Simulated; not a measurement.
Reactions of `[OH][Ti]([OH])([F])[Cl]`.

Gas-phase electronic energies from the program, PBE0-D4/def2-TZVP geometries. CCSD(T)/CBS is the MP2 limit (def2-TZVPP, def2-QZVPP) plus CCSD(T) − MP2 in def2-TZVPP, frozen cores. This one scheme is used for every species. DFT in def2-TZVPP. Elements past krypton have def2 core potentials. For Cd, Se, Ti outer-core shells are correlated without core-valence functions, which leaves a few kJ/mol of doubt a bond. Scalar relativity is left out up to krypton. Each species was taken in one conformer, which may not be the lowest.

| reaction | B2PLYP (eV) | CCSD(T)/CBS(def2) (eV) |
| --- | --- | --- |
| `[OH][Ti]([OH])([F])[Cl]` + `[CH3][Cd][NH2]` → `[CH3][Ti]([OH])([OH])[F]` + `[NH2][Cd][Cl]` | 0.45 | 0.29 |
| `[OH][Ti]([OH])([F])[Cl]` + H₂Se → `[OH][Ti]([F])([Cl])[SeH]` + H₂O | 0.22 | 0.17 |
| `[OH][Ti]([OH])([F])[Cl]` + `C=C(O)BF` → `[OH][Ti]([OH])([F])[F]` + `C=C(O)BCl` | 0.35 | 0.35 |
| `[OH][Ti]([OH])([F])[Cl]` + `N[SiH]1CN1` → `[NH2][Ti]([OH])([F])[Cl]` + `O[SiH]1CN1` | 0.09 | 0.06 |
| `[OH][Ti]([OH])([F])[Cl]` + H₂S → `[OH][Ti]([F])([SH])[Cl]` + H₂O | 0.32 | 0.28 |
| `[OH][Ti]([OH])([F])[Cl]` + H₂O → `[OH][Ti]([OH])([OH])[F]` + HCl | 0.34 | 0.36 |
| `[OH][Ti]([OH])([F])[Cl]` + H–F → `[OH][Ti]([OH])([F])[F]` + HCl | -0.17 | -0.08 |
| `[OH][Ti]([OH])([F])[Cl]` + HCl → `[OH][Ti]([OH])([Cl])[Cl]` + H–F | 0.17 | 0.08 |
| `[OH][Ti]([OH])([F])[Cl]` + NH₃ → `[NH2][Ti]([OH])([F])[Cl]` + H₂O | 0.57 | 0.48 |
| `[OH][Ti]([OH])([F])[Cl]` + `CC1=CC(C(F)(F)F)=[O+][Ti-]([Cl])([Cl])([Cl])[O]1` → `CC1=CC(C(F)(F)F)=[O+][Ti-]([OH])([F])([Cl])[O]1` + `[OH][Ti]([Cl])([Cl])[Cl]` | -0.14 | -0.14 |

Largest T1 diagnostic: 0.025, for `[OH][Ti]([F])([SH])[Cl]`, so its coupled-cluster energy is less sure.

Wall times of runs on species here (2 to 19 atoms): PBE0-D4/def2-TZVPP single point (23 runs), 0.15 to 7.5 s each on 2 to 11 threads, plus one NVIDIA H100 GPU for 2 of the runs; PBE0-D4/def2-TZVP vibrational analysis (19 runs), 0.8 s to 2.5 min each on 2 to 4 threads, plus one NVIDIA H100 GPU for one of the runs. They ran on various AMD EPYC, Arm Neoverse and Intel Xeon processors (where recorded). Some hosts and some GPUs were shared, and the program was a development build.
